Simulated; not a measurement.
`NC[SiH]([SiH3])S` and `[SiH3][SiH2]S` differ in one atom or group.

PBE0-D4/def2-TZVP geometries, multiplicity 1. Each molecule was computed in one conformer, which needn't be the lowest.

```
                                          property  `NC[SiH]([SiH3])S`
                 HOMO energy (PBE/def2-TZVPP) / eV               -5.51
               HOMO–LUMO gap (PBE/def2-TZVPP) / eV                4.52
               LUMO energy (B3LYP/def2-TZVPP) / eV               -0.31
size of the dipole moment (ωB97M-V/def2-TZVPP) / D                2.09
             HOMO energy (ωB97M-V/def2-TZVPP) / eV               -9.21
                 LUMO energy (PBE/def2-TZVPP) / eV               -0.98
```

(1) What does the change do to each property? (Best estimate.)

Answers

(1) The program gave:
| property | `[SiH3][SiH2]S` | shift |
| --- | --- | --- |
| HOMO energy (PBE/def2-TZVPP) / eV | -6.27 | -0.76 |
| HOMO–LUMO gap (PBE/def2-TZVPP) / eV | 5.03 | 0.51 |
| LUMO energy (B3LYP/def2-TZVPP) / eV | -0.59 | -0.28 |
| size of the dipole moment (ωB97M-V/def2-TZVPP) / D | 0.91 | -1.18 |
| HOMO energy (ωB97M-V/def2-TZVPP) / eV | -9.70 | -0.49 |
| LUMO energy (PBE/def2-TZVPP) / eV | -1.24 | -0.26 |

With PBE0 the HOMO falls by 0.57 eV and the LUMO falls by 0.25 eV, so the gap widens by about 0.32 eV. PBE moves the HOMO by -0.76 eV and ωB97M-V by -0.49 eV. Dipoles are sizes alone; their direction can turn.

B3LYP here is the variant with VWN-RPA as its local correlation; programs differ in this.

Positive LUMOs are unbound, so they and the gaps depend on the basis.

Wall times of runs on species here (9 to 14 atoms): PBE0-D4/def2-TZVPP single point (2 runs), 3 to 3.2 s each on 2 threads, plus one NVIDIA H100 GPU for one of the runs; PBE0-D4/def2-TZVP vibrational analysis, 1.8 min on 2 threads. They ran on AMD EPYC 7R13 or Arm Neoverse V1. The hosts and some GPUs were shared with other jobs. The program was a development build.
